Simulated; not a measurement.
Question: All-electron atom: Rf I in [Rn] 5f14 6d2 7s2. Method: scalar-relativistic Kohn-Sham, PBE, spin-unpolarised, spherical densities, point nucleus; computed with a radial shooting solver on a logarithmic mesh with Libxc functionals. Some entries of the table are withheld. Estimate them.

| orbital | occ. | eigenvalue (hartree) | <r^2> (bohr^2) |
|---|---|---|---|
| 1s | 2 | -5818.040 | 0.0001797 |
| 2s | 2 | (1) | 0.002643 |
| 2p | 6 | -896.9930 | 0.002577 |
| 3s | 2 | (2) | 0.01705 |
| 3p | 6 | -233.0720 | 0.01950 |
| 3d | 10 | -186.9966 | 0.01646 |
| 4s | 2 | -81.62730 | 0.07683 |
| 4p | 6 | -60.09629 | 0.09386 |
| 4d | 10 | (3) | 0.1013 |
| 4f | 14 | -25.23878 | 0.09407 |
| 5s | 2 | -19.33642 | 0.3072 |
| 5p | 6 | -12.36123 | 0.4038 |
| 5d | 10 | -6.22608 | 0.5374 |
| 6s | 2 | (4) | 1.447 |
| 6p | 6 | -1.22671 | 2.406 |
| 5f | 14 | -0.64142 | 1.071 |
| 7s | 2 | -0.21566 | 12.19 |
| 6d | 2 | -0.07827 | 10.11 |

Answer: 
(1) 2s eigenvalue (hartree): -1143.279
(2) 3s eigenvalue (hartree): -299.5046
(3) 4d eigenvalue (hartree): -42.53326
(4) 6s eigenvalue (hartree): -2.85352

Cost: the calculation behind this needed 0.33 s of wall time on one thread (processor not recorded).
